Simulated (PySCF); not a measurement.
# Two-component Hartree-Fock for At⁴⁺ (astatine, charge +4)

Start: [Xe] 4f14 5d10 6s2 6p1; 6p1/2 filled at m_j = +1/2. Calculated with PySCF 2.14 in x2c-TZVPPall-2c (11s11p9d3f, 110 functions): generalised Hartree-Fock with the X2C-1e Hamiltonian and a Gaussian nucleus; one run each with spin-orbit coupling (SO) switched off, then screened by Boettger's factors.

```json
{"spinor shell": "1s1/2", "electrons": "2", "ε, spin-free (eV)": "-96332.0", "ε, screened SO (eV)": "-96283.2", "weight of nominal j (screened SO)": "1.000", "rms radius, screened SO (bohr)": "0.0172"}
{"spinor shell": "2s1/2", "electrons": "2", "ε, spin-free (eV)": "-17664.5", "ε, screened SO (eV)": "-17648.7", "weight of nominal j (screened SO)": "1.000", "rms radius, screened SO (bohr)": "0.0694"}
{"spinor shell": "2p1/2", "electrons": "2", "ε, spin-free (eV)": "-15057.3", "ε, screened SO (eV)": "-16948.4", "weight of nominal j (screened SO)": "1.000", "rms radius, screened SO (bohr)": "0.0585"}
{"spinor shell": "2p3/2", "electrons": "4", "ε, spin-free (eV)": "-15057.3", "ε, screened SO (eV)": "-14344.2", "weight of nominal j (screened SO)": "1.000", "rms radius, screened SO (bohr)": "0.0672"}
{"spinor shell": "3s1/2", "electrons": "2", "ε, spin-free (eV)": "-4418.8", "ε, screened SO (eV)": "-4413.2", "weight of nominal j (screened SO)": "1.000", "rms radius, screened SO (bohr)": "0.177"}
{"spinor shell": "3p1/2", "electrons": "2", "ε, spin-free (eV)": "-3668.5", "ε, screened SO (eV)": "-4097.2", "weight of nominal j (screened SO)": "1.000", "rms radius, screened SO (bohr)": "0.169"}
{"spinor shell": "3p3/2", "electrons": "4", "ε, spin-free (eV)": "-3668.5", "ε, screened SO (eV)": "-3502.4", "weight of nominal j (screened SO)": "1.000", "rms radius, screened SO (bohr)": "0.186"}
{"spinor shell": "3d3/2", "electrons": "4", "ε, spin-free (eV)": "-2921.7", "ε, screened SO (eV)": "-2993.8", "weight of nominal j (screened SO)": "1.000", "rms radius, screened SO (bohr)": "0.163"}
{"spinor shell": "3d5/2", "electrons": "6", "ε, spin-free (eV)": "-2921.7", "ε, screened SO (eV)": "-2869.1", "weight of nominal j (screened SO)": "1.000", "rms radius, screened SO (bohr)": "0.167"}
{"spinor shell": "4s1/2", "electrons": "2", "ε, spin-free (eV)": "-1114.7", "ε, screened SO (eV)": "-1112.6", "weight of nominal j (screened SO)": "1.000", "rms radius, screened SO (bohr)": "0.386"}
{"spinor shell": "4p1/2", "electrons": "2", "ε, spin-free (eV)": "-864.89", "ε, screened SO (eV)": "-972.84", "weight of nominal j (screened SO)": "1.000", "rms radius, screened SO (bohr)": "0.388"}
{"spinor shell": "4p3/2", "electrons": "4", "ε, spin-free (eV)": "-864.89", "ε, screened SO (eV)": "-822.15", "weight of nominal j (screened SO)": "1.000", "rms radius, screened SO (bohr)": "0.423"}
{"spinor shell": "4d3/2", "electrons": "4", "ε, spin-free (eV)": "-579.44", "ε, screened SO (eV)": "-595.57", "weight of nominal j (screened SO)": "1.000", "rms radius, screened SO (bohr)": "0.429"}
{"spinor shell": "4d5/2", "electrons": "6", "ε, spin-free (eV)": "-579.44", "ε, screened SO (eV)": "-566.69", "weight of nominal j (screened SO)": "1.000", "rms radius, screened SO (bohr)": "0.440"}
{"spinor shell": "4f5/2", "electrons": "6", "ε, spin-free (eV)": "-266.13", "ε, screened SO (eV)": "-268.59", "weight of nominal j (screened SO)": "1.000", "rms radius, screened SO (bohr)": "0.452"}
{"spinor shell": "4f7/2", "electrons": "8", "ε, spin-free (eV)": "-266.13", "ε, screened SO (eV)": "-262.08", "weight of nominal j (screened SO)": "1.000", "rms radius, screened SO (bohr)": "0.455"}
{"spinor shell": "5s1/2", "electrons": "2", "ε, spin-free (eV)": "-254.90", "ε, screened SO (eV)": "-254.03", "weight of nominal j (screened SO)": "1.000", "rms radius, screened SO (bohr)": "0.842"}
{"spinor shell": "5p1/2", "electrons": "2", "ε, spin-free (eV)": "-180.15", "ε, screened SO (eV)": "-201.74", "weight of nominal j (screened SO)": "1.000", "rms radius, screened SO (bohr)": "0.897"}
{"spinor shell": "5p3/2", "electrons": "4", "ε, spin-free (eV)": "-180.15", "ε, screened SO (eV)": "-170.96", "weight of nominal j (screened SO)": "1.000", "rms radius, screened SO (bohr)": "0.979"}
{"spinor shell": "5d3/2", "electrons": "4", "ε, spin-free (eV)": "-91.434", "ε, screened SO (eV)": "-93.514", "weight of nominal j (screened SO)": "1.000", "rms radius, screened SO (bohr)": "1.16"}
{"spinor shell": "5d5/2", "electrons": "6", "ε, spin-free (eV)": "-91.434", "ε, screened SO (eV)": "-89.045", "weight of nominal j (screened SO)": "1.000", "rms radius, screened SO (bohr)": "1.20"}
{"spinor shell": "6s1/2", "electrons": "2", "ε, spin-free (eV)": "-61.893", "ε, screened SO (eV)": "-61.628", "weight of nominal j (screened SO)": "0.999", "rms radius, screened SO (bohr)": "1.95"}
{"spinor shell": "6p1/2", "electrons": "1", "ε, spin-free (eV)": "-46.951", "ε, screened SO (eV)": "-50.293", "weight of nominal j (screened SO)": "1.000", "rms radius, screened SO (bohr)": "2.18"}
```

```json
{"quantity": "E (hartree)", "spin-free": "-22846.01626", "screened SO": "-22894.58924"}
{"quantity": "M_J", "spin-free": "1/2", "screened SO": "1/2"}
{"quantity": "⟨J²⟩", "spin-free": "1.248", "screened SO": "0.755"}
{"quantity": "⟨L²⟩", "spin-free": "2.016", "screened SO": "2.223"}
{"quantity": "⟨S²⟩", "spin-free": "0.755", "screened SO": "0.963"}
```

Each row is a mean over spinors that exchange with the open shell spreads, by up to 0.914 eV (6s1/2).

Breit and QED terms are absent; they matter most for the inner s and p1/2 levels.

Densities and radii are taken from the X2C orbitals without a picture-change correction, which distorts them close to the nucleus.

Without spin-orbit coupling the j labels of p, d and f shells carry no meaning; the spin-free column gives the mean over the occupied spinors of each nl shell, and its ⟨J²⟩ belongs to a mixture of degenerate components.
